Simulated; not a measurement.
Abridged output of a molecular run:

```
Functional definition: HF
835 factors; integrals over basis functions are off by at most 1.3e-3 eV
mean field evaluation 1: about -65360.6629 eV, gradient 3.6e1 eV
mean field evaluation 2: about -65360.7309 eV, gradient 3.6e1 eV
mean field evaluation 4: about -65363.7650 eV, gradient 3.1e0 eV
mean field evaluation 8: about -65363.8069 eV, gradient 1.9e-1 eV
mean field evaluation 16: about -65363.7228 eV, gradient 1.0e0 eV
mean field -65363.80709463 eV, -2402.0756055481 hartree, gradient 8.4e-6 eV, S^2 0.000000; 0 other end points of the search recorded, 0 dependent functions left out
12 core orbitals not correlated: weight in the atoms' cores, before any rotation towards them, 1.000 or more for the frozen orbitals, at most 0.000 for the correlated occupied ones
reference -65363.80709463 eV, -2402.0756055481 hartree; 16, 16 occupied and 56, 56 virtual orbitals, 835 factors
second order -19.09035026 eV of doubles, -0.00000000 eV of singles
cycle   1  -18.66883905 eV  change    4.2e-1 eV  update   1.2e-1
cycle   2  -19.29471295 eV  change   -6.3e-1 eV  update   4.0e-2
cycle   3  -19.44709504 eV  change   -1.5e-1 eV  update   2.2e-2
cycle   4  -19.43475486 eV  change    1.2e-2 eV  update   6.1e-3
cycle   5  -19.43277054 eV  change    2.0e-3 eV  update   2.8e-3
cycle   6  -19.43464877 eV  change   -1.9e-3 eV  update   8.5e-4
cycle   7  -19.43392898 eV  change    7.2e-4 eV  update   3.6e-4
cycle   8  -19.43379432 eV  change    1.3e-4 eV  update   1.4e-4
cycle   9  -19.43384102 eV  change   -4.7e-5 eV  update   7.6e-5
cycle  10  -19.43381429 eV  change    2.7e-5 eV  update   2.8e-5
perturbative correction -0.71786481 eV, -0.0263810453 hartree
Total energy: -65383.95877374 eV, -2402.8161660957 hartree
```

Its atoms:

```xyz
6

C    -0.268    0.210    0.796
N    -0.569    0.982   -0.179
As    0.846    0.165   -1.121
O     0.720   -0.674    0.563
H    -0.727    0.204    1.787
H    -0.002   -0.886   -1.846
```

(1) Which basis set was used?
A. def2-TZVPP
B. cc-pV(Q+d)Z
C. def2-TZVPPD
D. def2-SVP

(2) Write the keys of the input that set method, charge and spin (a neutral closed shell needs none for the last two).

Answers

(1) D. It gives 84 functions.

(2) 
```yaml
correlation: {method: ccsd_t}
```

Wall-clock times of runs on this molecule (6 atoms): CCSD(T)/def2-SVP single point, 3.1 s; CCSD(T)/def2-TZVPP single point, 48 s. They ran on 2 threads of Arm Neoverse V2. The hosts were shared, and the program was a development build.
